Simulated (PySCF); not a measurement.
**cis-[Cr(NH3)2(CN)4]-: what the settings change**

The complex cis-[Cr(NH3)2(CN)4]- (charge -1) contains Cr(III), shell d3. The structure is a PBE0-D3(BJ)/def2-SVP geometry optimised for multiplicity 4; coordination octahedral, point group C1, metal–donor distances 2.03–2.15 Å.

```
17

Cr    0.000    0.000    0.000
N     2.136   -0.088    0.006
H     2.625    0.791    0.165
H     2.390   -0.740    0.747
H     2.428   -0.475   -0.890
C    -2.027    0.097    0.001
N    -3.173    0.318   -0.002
N    -0.073    2.144    0.001
H     0.324    2.564    0.840
H     0.318    2.559   -0.843
H    -1.081    2.312    0.003
C     0.111   -2.023    0.000
N     0.301   -3.174    0.003
C     0.191    0.198    2.057
N     0.469    0.483    3.154
C     0.186    0.196   -2.057
N     0.470    0.467   -3.157
```

Method (PySCF 2.14, density fitting): CASSCF(3,5) with orbitals averaged over all microstates of the shell, strongly contracted NEVPT2 on the averaged canonical orbitals; basis x2c-TZVPall on the metal, x2c-SVPall elsewhere; spin-free X2C; IEF-PCM dichloromethane; spin-orbit coupling by state interaction with the mean-field operator over all roots.

Base run: NEVPT2 ground state 4A2g-like, next 2Eg-like at 16360, then 2Eg-like at 16481 cm⁻¹, 10Dq(CASSCF) 21084, B(CASSCF) 948, ζ 246 cm⁻¹, D 0.14 cm⁻¹, g 1.981 1.982 1.983, μeff(300 K) 3.85 μB.

Problem. What happens with the basis x2c-TZVPall on all atoms?

Solution. NEVPT2 ground state 4A2g-like, next 2Eg-like at 16263, then 2Eg-like at 16378 cm⁻¹, 10Dq(CASSCF) 20803, B(CASSCF) 951, ζ 246 cm⁻¹, D 0.15 cm⁻¹, g 1.981 1.982 1.982, μeff(300 K) 3.85 μB. It took 200 s against 61 s on a shared host of the same kind.

Problem. What happens with orbitals averaged over the highest spin alone?

Solution. NEVPT2 ground state 4A2g-like, next 2Eg-like at 16608, then 2Eg-like at 16715 cm⁻¹, 10Dq(CASSCF) 21046, B(CASSCF) 978, ζ 253 cm⁻¹, D 0.15 cm⁻¹, g 1.980 1.980 1.981, μeff(300 K) 3.85 μB.

NEVPT2 lifts 4T2g-like from 21056 to 25616 cm⁻¹; on the d shell alone it tends to overshoot states that fill the eg-type orbitals. An active orbital has only 0.74 squared overlap with the free ion's shell, so the metal shell alone is a small active space here. NEVPT2 on the d shell alone tends to put d–d bands too high for such charged or covalently bound ions.

Hardware for the timed runs behind this: one thread of Arm Neoverse N1. The machines were shared with other jobs.
